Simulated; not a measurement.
`FC([SiH3])(Cl)Br` + H₂ → `FC([SiH3])Br` + HCl  (hydrogenolysis of a C–Cl bond)

Calculated with an electronic-structure code (gas phase, PBE0-D4/def2-TZVP geometries, no zero-point term in ΔE). CCSD(T)/CBS adds triple-zeta CCSD(T) − MP2 to the extrapolated MP2 energy (def2 sets, frozen cores). This one scheme is used for every species. DFT in def2-TZVPP. B3LYP here is the variant with VWN-RPA as its local correlation; programs differ in this. For Br outer-core shells are correlated without core-valence functions, which leaves a few kJ/mol of doubt a bond. Scalar relativity is left out up to krypton.

`FC([SiH3])(Cl)Br`:

```xyz
8

F     1.034    0.355   -1.589
C     0.817    0.301   -0.256
Si   -0.953   -0.301    0.161
Cl    1.087    1.915    0.415
Br    2.101   -0.961    0.505
H    -1.066   -0.333    1.635
H    -1.901    0.670   -0.437
H    -1.119   -1.647   -0.433
```

H₂:

```xyz
2

H     0.133    0.038   -0.346
H    -0.133   -0.038    0.346
```

`FC([SiH3])Br`:

Cartesian coordinates in Å:
```
F -1.752 0.345 0.740
C -0.627 -0.408 0.560
Si 0.533 0.371 -0.734
Br 0.341 -0.538 2.251
H -0.932 -1.432 0.339
H -0.211 0.500 -2.013
H 1.691 -0.539 -0.905
H 0.958 1.699 -0.238
```

HCl:

```xyz
2

Cl    0.201   -0.606    0.025
H    -0.201    0.606   -0.025
```

| level | ΔE (kJ/mol) |
| --- | --- |
| r2SCAN-D4 | -76.8 |
| PBE0-D4 | -84.0 |
| ωB97M-V | -83.4 |
| B2PLYP | -89.3 |
| B3LYP | -94.0 |
| HF/def2-TZVPP | -119.2 |
| SCS-MP2/def2-TZVPP | -86.1 |
| SCS-MP2/def2-QZVPP | -84.1 |

What does CCSD(T)/CBS give? (Estimate.)

Computed: -84.2 kJ/mol. The listed levels differ from it by 7.4, 0.2, 0.8, -5.1, -9.8, -35.0, -1.9, 0.1 kJ/mol.

Largest T1 diagnostic among the species: 0.011.

The D4 term adds +11.5 kJ/mol with B3LYP and +5.9 kJ/mol with PBE0; it sums over pairs of atoms, weighted by their polarisabilities, and B3LYP, whose exchange is more repulsive, gets the larger term. In def2-TZVPP, CCSD(T) changes the Hartree–Fock value by +30.3 kJ/mol (the triples alone add +8.5 kJ/mol) and MP2 changes it by +39.0 kJ/mol.

CCSD(T)/CBS has its own doubt, a few kJ/mol and more with outer-core shells, so smaller differences from it don't rank the levels.

Wall times of runs on species here (2 to 8 atoms): B97M-V/def2-TZVPP single point (2 runs), 0.15 to 0.7 s each on 2 threads; PBE0-D4/def2-TZVP vibrational analysis (2 runs), 0.15 to 1.5 s each on 2 threads; PBE0-D4/def2-TZVPP single point (4 runs), 0.05 to 4.2 s each on 2 to 4 threads; wB97M-V/def2-TZVPP single point (4 runs), 0.15 to 15 s each on 2 to 4 threads; PBE0-D4/def2-TZVP relaxation (4 runs), 0.15 to 34 s each on 2 to 4 threads; CCSD(T)/def2-TZVPP single point (4 runs), 0.1 s to 3.8 min each on 2 to 4 threads. The processor was Arm Neoverse V1 (where recorded). Some hosts were shared, so the times are rough. The program was a development build.
